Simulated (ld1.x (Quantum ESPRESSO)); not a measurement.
## Building the PAW potential for tellurium (Te) (BLYP, scalar-relativistic).

```json
{
 "Element": "Te",
 "Generator": "ld1.x (Quantum ESPRESSO) 7.5",
 "Type": "PAW",
 "Functional": "BLYP",
 "Relativity": "scalar-relativistic",
 "Frozen core": "[Ar] 3d10",
 "Valence charge": "24",
 "Reference configuration": "4s2 4p6 4d10 5s2 5p4",
 "Partial waves": "4s (bound): rcut 1.10, rcutus 1.55 bohr; 5s (bound): rcut 1.10, rcutus 1.55 bohr; 4p (bound): rcut 1.05, rcutus 1.10 bohr; 5p (bound): rcut 1.05, rcutus 1.10 bohr; 4d (bound): rcut 1.10, rcutus 1.55 bohr; 4d channel at -2.65 Ry: rcut 1.10, rcutus 1.55 bohr",
 "Local potential": "all-electron potential smoothed inside 1.20 bohr (lloc = -1)",
 "Core correction": "Bessel-smoothed model core inside 1.05 bohr",
 "Augmentation charge": "GAUSS, radius 1.00 bohr"
}
```

All-electron outer shells of the reference configuration (BLYP, scalar-relativistic, ld1.x):

| shell | level (eV) | outermost node (bohr) | outermost maximum (bohr) |
| --- | --- | --- | --- |
| 3p | -803.75 | 0.13 | 0.29 |
| 3d | -559.95 | – | 0.24 |
| 4s | -164.08 | 0.38 | 0.70 |
| 4p | -114.12 | 0.38 | 0.74 |
| 4d | -41.42 | 0.36 | 0.81 |
| 5s | -14.99 | 0.91 | 1.80 |
| 5p | -5.80 | 1.00 | 2.17 |

Results:

```
Largest excitation error                  : -56 meV (all-electron minus pseudo) for 4s2 4p5 4d10 5s2 5p4, out of 7 test configurations
Lowest eigenvalue of the overlap operator : -0.18 (p channel); it is negative, so in a basis up to 400 Ry S is not positive definite and the file is unfit for use
```

The ghost test of this file was not conclusive. Its overlap operator is not positive definite in a basis up to 400 Ry (lowest eigenvalue p -0.18), so the file is unfit for use: the generalised eigenproblem breaks down once the basis is large enough, and its test numbers describe a broken file.

Generation and tests took about 12 s on one core of a shared server CPU.
